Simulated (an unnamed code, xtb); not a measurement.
One start relaxed at several levels (xtb for GFN2-xTB, else the unnamed code in def2-TZVP; the unnamed code runs restricted): C5H12O (intended: SMILES CC(C)(C)CO), torsions set: C1-C2-C5-O6 = -120 deg, H7-C1-C2-C3 = 180 deg, C1-C2-C3-H10 = -60 deg.

```xyz
18

C      0.4402    -1.2918    -0.8093
C      0.1573     0.0181    -0.0477
C     -0.6815     0.9491    -0.9463
C      1.4973     0.7012     0.2925
C     -0.6164    -0.3134     1.2529
O     -1.8684     0.3226     1.2829
H      1.0448    -1.9866    -0.1868
H     -0.5098    -1.8033    -1.0769
H      1.0017    -1.0869    -1.7466
H     -0.1401     1.1875    -1.8867
H     -0.9072     1.9016    -0.4199
H     -1.6439     0.4653    -1.2203
H      2.0753     0.9116    -0.6333
H      1.3280     1.6651     0.8187
H      2.1137     0.0487     0.9479
H     -0.7349    -1.4173     1.3640
H     -0.0326     0.0352     2.1323
H     -2.5233    -0.3066     0.8824
```
Charge 0, spin multiplicity 1.

Bonds are judged by distance (1.2 times the sum of covalent radii, 1.32 for bridging hydrogen, 1.5 where pieces are held stiffly; atoms across a flat four-ring of two O, N, S or halogen bridges, and doubly bridged s-block atoms, are not joined).

```
level                first stationary point  lowering from it (kcal/mol)  final structure  point group   C–C bonds (Å)  C–O bonds (Å)   C–H bonds (Å)  lowest mode (cm⁻¹)  rough cost (core-s, shared machine)
-------------------  ----------------------  ---------------------------  ---------------  -----------  --------------  -------------  --------------  ------------------  -----------------------------------
GFN2-xTB                            minimum                          0.0       same bonds           C1  1.529 to 1.542          1.406  1.087 to 1.101                 106                                    -
B3LYP (VWN5)-D3(BJ)                 minimum                          0.0       same bonds           C1      (withheld)     (withheld)      (withheld)          (withheld)                                 1000
```

Q: Estimate the withheld B3LYP (VWN5)-D3(BJ) entries.

A: 
- B3LYP (VWN5)-D3(BJ), C–C bonds (Å): 1.532 to 1.538
- B3LYP (VWN5)-D3(BJ), C–O bonds (Å): 1.423
- B3LYP (VWN5)-D3(BJ), C–H bonds (Å): 1.090 to 1.098
- B3LYP (VWN5)-D3(BJ), lowest mode (cm⁻¹): 124
